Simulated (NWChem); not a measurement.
Molecule: C₃H₂F₂O; SMILES FC1=C(F)OC1

```xyz
8

F      0.9026     1.7847     0.0000
C      0.1250     0.7245     0.0000
C      0.2403    -0.6056     0.0000
F      1.1409    -1.5366     0.0000
O     -1.0840    -0.9282     0.0000
C     -1.3605     0.5064     0.0000
H     -1.9141     0.7848     0.9087
H     -1.9141     0.7848    -0.9087
```
Atoms are numbered in this order, from 1.

Level: PBE0/def2-SVP (NWChem), optimised geometry, unscaled harmonic frequencies. 

**Question.** List the harmonic frequencies with IR intensities, and the thermochemistry.

**Answer.** 
| frequency (cm⁻¹) | IR intensity (km/mol) |
|---|---|
| 261 | 7.0 |
| 287 | 2.6 |
| 315 | 2.1 |
| 501 | 7.1 |
| 607 | 10.9 |
| 728 | 6.0 |
| 797 | 11.7 |
| 959 | 48.4 |
| 1007 | 0.7 |
| 1109 | 1.2 |
| 1128 | 88.8 |
| 1230 | 22.2 |
| 1349 | 197.6 |
| 1456 | 203.7 |
| 1483 | 61.4 |
| 1931 | 81.1 |
| 3102 | 15.5 |
| 3181 | 6.4 |

The zero-point energy is 30.6 kcal/mol, the thermal correction to the enthalpy at 298.15 K (with zero-point energy) is 34.3 kcal/mol and the heat capacity Cv is 16.6 cal/(mol K). The entropy at 298.15 K and 1 atm (symmetry number 1) is 72.2 cal/(mol K) and the dipole moment is 1.57 D.

Rigid rotor and harmonic oscillator.
